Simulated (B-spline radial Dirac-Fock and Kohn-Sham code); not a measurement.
The computed values come from an atomic code on a B-spline grid: one-electron (LDA, Dirac) transition rates at Dirac-Fock energies. Free neutral atoms.

**Question.** Order these holes by natural width, smallest first.
A. Cd M5 (3d5/2)
B. Hs L2 (2p1/2)
C. W L3 (2p3/2)
D. Zr L2 (2p1/2)
E. Dy L3 (2p3/2)

**Answer.** A (0.418 eV), D (1.62 eV), E (3.91 eV), C (4.81 eV), B (15.1 eV).
